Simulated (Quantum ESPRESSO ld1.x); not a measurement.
The americium ion Am30+, configuration [Kr] 4d10 4f14 5s2 5p3.

Calculated with ld1.x of Quantum ESPRESSO 7.5: scalar-relativistic Kohn-Sham, LDA (Slater exchange, VWN5 correlation), spin-polarised, spherical densities, point nucleus; open shells are filled with parallel spins first.

Energy parts (hartree):
| part | energy |
|---|---|
| total | -29984.174 |
| kinetic | 35895.408 |
| electron-nucleus | -74381.503 |
| Hartree | 8953.297 |
| exchange-correlation | -451.375 |

Orbitals (lengths in bohr, moments of r in powers of bohr; <r^-3> diverges for s and p1/2):
[
 {"orbital": "1s up", "occ.": "1", "eigenvalue (hartree)": "-4646.77", "<r^-3>": "-", "<r^4>": "1.642e-07", "<r^2>": "0.0002383"},
 {"orbital": "1s down", "occ.": "1", "eigenvalue (hartree)": "-4646.73", "<r^-3>": "-", "<r^4>": "1.642e-07", "<r^2>": "0.0002383"},
 {"orbital": "2s up", "occ.": "1", "eigenvalue (hartree)": "-905.438", "<r^-3>": "-", "<r^4>": "0.00002212", "<r^2>": "0.003545"},
 {"orbital": "2s down", "occ.": "1", "eigenvalue (hartree)": "-905.412", "<r^-3>": "-", "<r^4>": "0.00002212", "<r^2>": "0.003545"},
 {"orbital": "2p up", "occ.": "3", "eigenvalue (hartree)": "-748.689", "<r^-3>": "54560", "<r^4>": "0.00002087", "<r^2>": "0.003230"},
 {"orbital": "2p down", "occ.": "3", "eigenvalue (hartree)": "-748.655", "<r^-3>": "54550", "<r^4>": "0.00002087", "<r^2>": "0.003230"},
 {"orbital": "3s up", "occ.": "1", "eigenvalue (hartree)": "-253.965", "<r^-3>": "-", "<r^4>": "0.0007764", "<r^2>": "0.02268"},
 {"orbital": "3s down", "occ.": "1", "eigenvalue (hartree)": "-253.937", "<r^-3>": "-", "<r^4>": "0.0007763", "<r^2>": "0.02268"},
 {"orbital": "3p up", "occ.": "3", "eigenvalue (hartree)": "-210.793", "<r^-3>": "13440", "<r^4>": "0.0009493", "<r^2>": "0.02465"},
 {"orbital": "3p down", "occ.": "3", "eigenvalue (hartree)": "-210.763", "<r^-3>": "13440", "<r^4>": "0.0009493", "<r^2>": "0.02464"},
 {"orbital": "3d up", "occ.": "5", "eigenvalue (hartree)": "-175.451", "<r^-3>": "1451", "<r^4>": "0.0007330", "<r^2>": "0.02054"},
 {"orbital": "3d down", "occ.": "5", "eigenvalue (hartree)": "-175.422", "<r^-3>": "1451", "<r^4>": "0.0007330", "<r^2>": "0.02054"},
 {"orbital": "4s up", "occ.": "1", "eigenvalue (hartree)": "-87.9815", "<r^-3>": "-", "<r^4>": "0.01503", "<r^2>": "0.1028"},
 {"orbital": "4s down", "occ.": "1", "eigenvalue (hartree)": "-87.9358", "<r^-3>": "-", "<r^4>": "0.01500", "<r^2>": "0.1027"},
 {"orbital": "4p up", "occ.": "3", "eigenvalue (hartree)": "-73.7694", "<r^-3>": "3670", "<r^4>": "0.02092", "<r^2>": "0.1203"},
 {"orbital": "4p down", "occ.": "3", "eigenvalue (hartree)": "-73.7179", "<r^-3>": "3673", "<r^4>": "0.02084", "<r^2>": "0.1202"},
 {"orbital": "4d up", "occ.": "5", "eigenvalue (hartree)": "-60.2451", "<r^-3>": "366.9", "<r^4>": "0.02514", "<r^2>": "0.1289"},
 {"orbital": "4d down", "occ.": "5", "eigenvalue (hartree)": "-60.1871", "<r^-3>": "367.6", "<r^4>": "0.02498", "<r^2>": "0.1286"},
 {"orbital": "4f up", "occ.": "7", "eigenvalue (hartree)": "-46.2301", "<r^-3>": "84.85", "<r^4>": "0.02490", "<r^2>": "0.1213"},
 {"orbital": "4f down", "occ.": "7", "eigenvalue (hartree)": "-46.1706", "<r^-3>": "85.09", "<r^4>": "0.02462", "<r^2>": "0.1207"},
 {"orbital": "5s up", "occ.": "1", "eigenvalue (hartree)": "-40.8610", "<r^-3>": "-", "<r^4>": "0.1949", "<r^2>": "0.3795"},
 {"orbital": "5s down", "occ.": "1", "eigenvalue (hartree)": "-40.6146", "<r^-3>": "-", "<r^4>": "0.1939", "<r^2>": "0.3782"},
 {"orbital": "5p up", "occ.": "3", "eigenvalue (hartree)": "-35.7240", "<r^-3>": "1163", "<r^4>": "0.2749", "<r^2>": "0.4499"},
 {"orbital": "5p down", "occ.": "0", "eigenvalue (hartree)": "-35.4578", "<r^-3>": "1168", "<r^4>": "0.2748", "<r^2>": "0.4494"},
 {"orbital": "5d up", "occ.": "0", "eigenvalue (hartree)": "-30.4033", "<r^-3>": "114.8", "<r^4>": "0.3765", "<r^2>": "0.5225"},
 {"orbital": "5d down", "occ.": "0", "eigenvalue (hartree)": "-30.1365", "<r^-3>": "114.8", "<r^4>": "0.3784", "<r^2>": "0.5233"},
 {"orbital": "6s up", "occ.": "0", "eigenvalue (hartree)": "-23.7773", "<r^-3>": "-", "<r^4>": "1.435", "<r^2>": "1.042"},
 {"orbital": "6s down", "occ.": "0", "eigenvalue (hartree)": "-23.6239", "<r^-3>": "-", "<r^4>": "1.459", "<r^2>": "1.052"}
]

The highest occupied level is 5p up at -972.10 eV. For comparison, the ionisation energy in NIST's Atomic Spectra Database is 980 eV (theoretical). In exact Kohn-Sham theory the highest level is minus the ionisation energy; the functional's error, spin-orbit coupling or QED terms that a run lacks, the filling of open shells and the uncertainty of a tabulated value can all part the two. The density falls to 0.001 e/bohr^3 at r = 1.39 bohr. Spin moment in Bohr magnetons: 3. Summed over all electrons, <r^2> = 6.441 bohr^2, which gives a Langevin (diamagnetic) susceptibility term of -5.1 x 10^-6 cm^3/mol.

Beside tabulated values, note that scalar-relativistic runs lack spin-orbit coupling.

Cost: the calculation behind this took 0.99 s of wall time on one thread (processor not recorded).
